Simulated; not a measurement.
Effect of the nuclear size on the hassium ion Hs+, [Rn] 5f14 6d5 7s2. Calculated with a radial shooting solver on a logarithmic mesh with Libxc functionals: Dirac Kohn-Sham, PBE, spin-unpolarised, spherical densities, finite nucleus; open shells fill j = l - 1/2 first; Fermi nuclear charge, rms radius 5.97 fm. The rms radius is varied about that value; shifts are against it.

| rms radius (fm) | total energy shift (eV) | density at nucleus (e/bohr^3) | 1s1/2 shift (meV) | 2s1/2 shift (meV) | 6s1/2 shift (meV) | 6p1/2 shift (meV) | 7s1/2 shift (meV) | 6d5/2 shift (meV) | 7p1/2 (empty) shift (meV) |
|---|---|---|---|---|---|---|---|---|---|
| 5 | -540 | 2.855e+07 | -196000 | -39800 | -173 | -13.9 | -18.5 | 8.46 | 1.55 |
| 5.3699 | -335 | 2.688e+07 | -122000 | -24700 | -107 | -8.64 | -11.5 | 5.25 | 0.957 |
| 5.9666 | 0 | 2.46e+07 | 0.000 | 0.000 | 0.000 | 0.000 | 0.000 | 0.000 | 0.000 |
| 6.5454 | 331 | 2.275e+07 | 120000 | 24300 | 106 | 8.60 | 11.3 | -5.18 | -0.936 |
| 6.6886 | 413 | 2.234e+07 | 150000 | 30400 | 132 | 10.8 | 14.1 | -6.47 | -1.17 |

Slopes of the eigenvalues against <r^2> in GHz/fm^2, as finite differences over the two radii next to the reference (eigenvalue slopes, not the field-shift constants of lines): 1s1/2 4180000, 2s1/2 847000, 6s1/2 3670, 6p1/2 298, 7s1/2 393, 6d5/2 -180, 7p1/2 (empty) -32.7.

Time and hardware: 5 timed runs behind this took 0.2 to 0.21 s of wall time each (median 0.2 s), on one thread (processor not recorded).
